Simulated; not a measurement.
All-electron atom: Bh III in [Rn] 5f14 6d4 7s1 (the NIST ground configuration). All-electron calculation, scalar-relativistic Kohn-Sham, PBE, spin-polarised, spherical densities, finite nucleus; open shells are filled with parallel spins first (spin-orbit coupling, left out, can overturn this in heavy ions); Fermi nuclear charge, rms radius 5.97 fm (estimated from 0.836 A^(1/3) + 0.57 fm). Program: a radial shooting solver on a logarithmic mesh with Libxc functionals.

Unscreened Slater integrals over Kohn-Sham orbitals (cm^-1). They are taken over the spin-up orbitals.

\begin{tabular}{lr}
integral & value \\ \hline
F0(6d,6d) & 101120 \\
F2(6d,6d) & 54000 \\
F4(6d,6d) & 36062 \\
F0(6d,7s) & 85910 \\
G2(6d,7s) & 32309 \\
F0(6d,5f) & 126480 \\
F2(6d,5f) & 37047 \\
F4(6d,5f) & 18415 \\
G1(6d,5f) & 14514 \\
G3(6d,5f) & 12257 \\
G5(6d,5f) & 9650.4 \\
F0(6d,6p) & 117200 \\
F2(6d,6p) & 56427 \\
G1(6d,6p) & 62254 \\
G3(6d,6p) & 39107 \\
F0(7s,7s) & 77727 \\
F0(7s,5f) & 98474 \\
G3(7s,5f) & 4894.9 \\
F0(7s,6p) & 93504 \\
G1(7s,6p) & 11443 \\
F0(5f,5f) & 238750 \\
F2(5f,5f) & 120470 \\
F4(5f,5f) & 79692 \\
F6(5f,5f) & 58957 \\
F0(5f,6p) & 173190 \\
F2(5f,6p) & 71124 \\
G2(5f,6p) & 38097 \\
G4(5f,6p) & 29460 \\
F0(6p,6p) & 148450 \\
F2(6p,6p) & 81367 \\
\end{tabular}

Derived for the open shells (J is the average intra-shell exchange parameter used in DFT+U). 6d: Racah B = F2/49 - 5 F4/441 = 693.2 cm^-1, C = 35 F4/441 = 2862 cm^-1, C/B = 4.13, F4/F2 = 0.668, J = (F2 + F4)/14 = 6433 cm^-1.

Cost: the run behind this needed 3 s of wall time on one thread (processor not recorded).
